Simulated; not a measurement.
Species: the nitrogen ion N+. Configuration: [He] 2s2 2p2 (the NIST ground configuration).

All-electron calculation, non-relativistic Kohn-Sham, PBE, spin-polarised, spherical densities, point nucleus; open shells are filled with parallel spins first. Program: a radial shooting solver on a logarithmic mesh with Libxc functionals.

Energy parts (eV):
| part | energy |
|---|---|
| total | -1469.083 |
| kinetic | 1465.404 |
| electron-nucleus | -3371.734 |
| Hartree | 607.635 |
| exchange-correlation | -170.388 |

Orbitals (lengths in bohr, moments of r in powers of bohr; r(max) is where P^2 peaks):
[
 {"orbital": "1s up", "occ.": "1", "eigenvalue (eV)": "-401.4580", "r(max)": "0.1485", "<r>": "0.2301"},
 {"orbital": "1s down", "occ.": "1", "eigenvalue (eV)": "-400.1730", "r(max)": "0.1483", "<r>": "0.2295"},
 {"orbital": "2s up", "occ.": "1", "eigenvalue (eV)": "-33.7973", "r(max)": "0.9841", "<r>": "1.233"},
 {"orbital": "2s down", "occ.": "1", "eigenvalue (eV)": "-30.0393", "r(max)": "0.9971", "<r>": "1.268"},
 {"orbital": "2p up", "occ.": "2", "eigenvalue (eV)": "-22.0372", "r(max)": "0.9093", "<r>": "1.252"},
 {"orbital": "2p down", "occ.": "0", "eigenvalue (eV)": "-18.3904", "r(max)": "0.9334", "<r>": "1.320"}
]

The highest occupied level is 2p up at -22.037 eV. For comparison, the ionisation energy in NIST's Atomic Spectra Database is 29.601 eV (semi-empirical). In exact Kohn-Sham theory the highest level is minus the ionisation energy, but local and semilocal functionals leave it too shallow, through self-interaction and a potential that decays too fast; potentials with the right tail come closer. Spin moment in Bohr magnetons: 2. The spin density at the nucleus is -0.0331 e/bohr^3 (1s -0.3703, 2s 0.3372), a Fermi contact field of -1.74 T. The electron density at the nucleus is 208.4 e/bohr^3.

The run behind this took 0.04 s of wall time on one thread (processor not recorded).
